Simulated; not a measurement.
Consider the ligand exchange at a Zn–N bond: `[Cl][Zn][N]1C=C1` + CH₃SH → `C[S][Zn][Cl]` + `C1=CN1`.

Isolated molecules relaxed with PBE0-D4/def2-TZVP; ΔE leaves out vibrations. CCSD(T)/CBS adds triple-zeta CCSD(T) − MP2 to the extrapolated MP2 energy (def2 sets, frozen cores). This one scheme is used for every species. Functionals use def2-TZVPP. HSE06 is defined as in plane-wave codes. Scalar relativity is left out up to krypton. Each species was taken in one conformer, which may not be the lowest.

```
        level  ΔE (kJ/mol)
    revPBE-D4        -86.3
 CAM-B3LYP-D4        -94.1
        HSE06        -99.2
HF/def2-TZVPP       -114.0
```

Task: What does CCSD(T)/CBS give? (An estimate is asked.)

Result: Computed: -99.0 kJ/mol. The listed levels differ from it by 12.7, 4.9, -0.2, -15.0 kJ/mol.

Largest T1 diagnostic among the species: 0.018.

From PBE to PBE0 (25 % exact exchange), in def2-TZVPP and without D4, ΔE moves by −12.2 kJ/mol. At CCSD(T), def2-SVP lies +4.4 kJ/mol from the extrapolated value and def2-TZVPP +5.5 kJ/mol. In def2-TZVPP, CCSD(T) changes the Hartree–Fock value by +20.5 kJ/mol (the triples alone add +3.6 kJ/mol) and MP2 changes it by +20.4 kJ/mol.

CCSD(T)/CBS has its own doubt, a few kJ/mol, so smaller differences from it don't rank the levels.

Wall-clock times of runs on species here (6 to 7 atoms): CCSD(T)/def2-SVP single point (2 runs), 0.2 to 0.5 s each; PBE0-D4/def2-TZVP vibrational analysis (4 runs), 7.5 to 88 s each. They ran on 2 to 4 threads of Arm Neoverse V2 or Intel Xeon 6975P-C. The hosts were shared, so the times are rough. The program was a development build.
